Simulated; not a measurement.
H6InO3P, singlet, at a GFN2-xTB geometry (such geometries of metal compounds can be far from the true shape) (all electrons, no relativity); SC-NEVPT2/STO-3G, CASSCF(2,3).

Here is a job for the program.
Input:
```yaml
crystal:
  periodic: [false, false, false]
  atoms:
    - {symbol: In, position_ang: [0.04715361, 0.26137279, 0.39954567]}
    - {symbol: O, position_ang: [1.75126197, 0.22849075, -0.56754455]}
    - {symbol: H, position_ang: [2.47619112, -0.10080839, -0.04077961]}
    - {symbol: O, position_ang: [-0.19738071, -0.93262384, 1.90513685]}
    - {symbol: H, position_ang: [-0.90941686, -0.61018589, 2.45452728]}
    - {symbol: O, position_ang: [-1.06055913, 1.85133497, 0.31155747]}
    - {symbol: H, position_ang: [-0.67846882, 2.48553946, -0.29194273]}
    - {symbol: P, position_ang: [-0.43153049, -1.26299906, -1.84125516]}
    - {symbol: H, position_ang: [0.49614765, -2.28279128, -1.77223610]}
    - {symbol: H, position_ang: [0.18416348, -0.58678029, -2.87545136]}
    - {symbol: H, position_ang: [-1.35276347, -1.94486989, -2.62622586]}
basis:
  gaussian:
    orbitals: STO-3G
magnetization: {spin_polarized: false}
correlation: {method: sc_nevpt2, electrons: all, active_space: {window: {electrons: 2, orbitals: 3}}}
```

**Question.** Predict the main parts of the log of this run.

**Answer.** 
```
Functional definition: HF
770 factors; integrals over basis functions are off by at most 5.3e-5 eV
mean field evaluation 1: about -169924.6815 eV, gradient 3.7e1 eV
mean field evaluation 2: about -169924.7910 eV, gradient 3.7e1 eV
mean field evaluation 4: about -169930.1837 eV, gradient 1.5e0 eV
mean field evaluation 8: about -169930.1934 eV, gradient 4.1e-4 eV
mean field -169930.19342487 eV, -6244.8194255419 hartree, gradient 7.2e-7 eV, S^2 0.000000; 0 other end points of the search recorded, 0 dependent functions left out
reference -169930.19342487 eV, -6244.8194255419 hartree; 47, 47 occupied and 10, 10 virtual orbitals, 770 factors
state -169930.75158493 eV, -6244.8399375459 hartree
state -169930.75158493 eV, -6244.8399375459 hartree; corrected -169935.09212484 eV, -6244.9994494452 hartree
state -169930.56839233 eV, -6244.8332053421 hartree
state -169930.56839233 eV, -6244.8332053421 hartree; corrected -169935.01100716 eV, -6244.9964684258 hartree
state -169930.75158493 eV, -6244.8399375459 hartree; corrected -169935.09212484 eV, -6244.9994494452 hartree
2 active orbitals were swapped for others, from the solution at -169930.56836013 eV, -6244.8332041585 hartree to that at -169930.75155872 eV, -6244.8399365825 hartree; typed "places" are swapped only where nearly empty or full, and so, without "given_window_search", are "orbital_numbers", "shells" and a window whose orbitals a file names under [Active]
Total energy: -169935.09212484 eV, -6244.9994494452 hartree
```
